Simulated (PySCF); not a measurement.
## How methods differ on the ionisation energy of Rf⁶⁵⁺

Rf⁶⁵⁺ [Kr] 4d3 (4F) → Rf⁶⁶⁺ [Kr] 4d2 (3F), as a difference of total energies. All numbers are calculated (PySCF 2.14, scalar relativity by spin-free X2C-1e, in an even-tempered Gaussian basis (17 s from 11 bohr⁻², ratio 2.5; 14 p from 14 bohr⁻², ratio 2.5; 8 d from 14 bohr⁻², ratio 2.5; 4 f from 59 bohr⁻², ratio 2.7; 3 g from 88 bohr⁻², ratio 2.7)). Correlated levels: outer shells: [Ar] 3d10 frozen; virtual orbitals above 40 to 60 times the deepest correlated orbital energy dropped. The calculations carry no spin-orbit coupling.

| method | ionisation energy (eV) |
| --- | --- |
| UHF | 4522.0 |
| LDA | 4523.4 |
| PBE | 4523.6 |
| PBE0 | 4523.7 |
| r2SCAN | 4524.3 |
| TPSSh | 4523.2 |
| M06 | 4524.4 |
| MP2 (outer shells) | 4521.8 |
| SCS-MP2 (outer shells) | 4521.7 |

Spin-orbit coupling is strong in these open shells (close to jj coupling). The scalar numbers leave it out and a first-order estimate fails, so it can dominate the gap to the real levels.

Breit and QED terms and the two-electron picture change are absent.

For comparison: 4580 ± 30 eV (theoretical estimate listed by NIST; NIST Atomic Spectra Database, ionization energies).
